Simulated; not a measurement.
Be3+, 1 electrons, occupied as 2s1 (not the ground configuration).

All-electron calculation, scalar-relativistic Kohn-Sham, r2SCAN, spin-unpolarised, spherical densities, finite nucleus; meta-GGA in the generalised Kohn-Sham scheme; Fermi nuclear charge, rms radius 2.519 fm; without spin polarisation the odd electron is poorly described. Program: a radial shooting solver on a logarithmic mesh with Libxc functionals.

Energy parts (Ry):
part                    energy
total                 -3.93256
kinetic                3.90938
electron-nucleus      -7.91052
Hartree                0.59867
exchange-correlation  -0.53009

Orbitals (lengths in bohr, moments of r in powers of bohr; <r^-3> diverges for s and p1/2):
orbital  occ.  eigenvalue (Ry)  <r^-3>  <r^4>
2s          1         -3.50998       -  11.43

The highest occupied level is 2s at -47.756 eV. Summed over all electrons, <r^2> = 2.646 bohr^2, which gives a Langevin (diamagnetic) susceptibility term of -2.1 x 10^-6 cm^3/mol. The electron density at the nucleus is 2.51 e/bohr^3 (large components only). The density falls to 0.001 e/bohr^3 at r = 2.71 bohr.

The run behind this took 0.03 s of wall time on one thread (processor not recorded).
